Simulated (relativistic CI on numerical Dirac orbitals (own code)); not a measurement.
**Rg34+: q coefficients and field-shift factors**

These numbers are calculated, not measured: Dirac-Coulomb-Breit CI, orbitals from a KLI potential per configuration, derivatives by finite differences, unscaled Slater integrals, QED left out (own radial code, finite nucleus).

Configuration list (outside the closed core [Kr] 4d10 4f14): 5s2.5p6.5d9, 5s2.5p6.5d8.5f, 5s2.5p5.5d10, 5s2.5p6.5d8.6s, 5s2.5p5.5d9.5f, 5s.5p6.5d10, 5s2.5p6.5d7.5f.6s, 5s2.5p6.5d7.6s2. Levels of other configurations are missing.

With x = (α/α₀)² − 1 an excitation energy changes as ω = ω₀ + qx; K = 2q/ω₀ is the relative enhancement. Terms are leading LS components, so labels can repeat. The field-shift factor is F = δν/δ⟨r²⟩ for the transition from the lowest level.

Lowest level 5s2.5p6.5d9 2D_5/2.

```
                  Level  ω₀ (cm⁻¹)  q (cm⁻¹)         K  F (GHz/fm²)
     5s2.5p6.5d9 2D_3/2     284799    290000      2.04          101
 5s2.5p6.5d8.5f 4P°_3/2    1567980     70770    0.0903          284
 5s2.5p6.5d8.5f 4D°_5/2    1569245    -10240    -0.013          266
 5s2.5p6.5d8.5f 4F°_7/2    1581691     -5048  -0.00638          270
5s2.5p6.5d8.5f 2I°_13/2    1599488    -11590   -0.0145          267
 5s2.5p6.5d8.5f 4G°_9/2    1603211     -7425  -0.00926          273
 5s2.5p6.5d8.5f 2F°_5/2    1603894     -4829  -0.00602          273
5s2.5p6.5d8.5f 4H°_11/2    1612765     -8292   -0.0103          272
   5s2.5p5.5d10 2P°_3/2    1615298    203600     0.252          323
 5s2.5p6.5d8.5f 2G°_7/2    1626110     -6338   -0.0078          275
 5s2.5p6.5d8.5f 2D°_3/2    1628225     -7648  -0.00939          282
 5s2.5p6.5d8.5f 2H°_9/2    1642134     -9383   -0.0114          279
 5s2.5p6.5d8.5f 2P°_1/2    1646471    -10180   -0.0124          282
5s2.5p6.5d8.5f 4I°_15/2    1654732     49260    0.0595          304
 5s2.5p6.5d8.5f 2P°_1/2    1656676     49560    0.0598          301
 5s2.5p6.5d8.5f 2G°_9/2    1660464     48330    0.0582          305
5s2.5p6.5d8.5f 4H°_13/2    1668232     50120    0.0601          308
 5s2.5p6.5d8.5f 2F°_7/2    1681655     49130    0.0584          308
5s2.5p6.5d8.5f 2H°_11/2    1686030     47570    0.0564          314
 5s2.5p6.5d8.5f 2F°_5/2    1686737      1862   0.00221          287
 5s2.5p6.5d8.5f 2G°_9/2    1709559     49150    0.0575          316
5s2.5p6.5d8.5f 4G°_11/2    1723431     49890    0.0579          315
 5s2.5p6.5d8.5f 2D°_5/2    1727629     41880    0.0485          312
```

At this charge energies of transitions that change n are usually good to better than 1 %, and those within a shell (Δn = 0) to a few per cent.
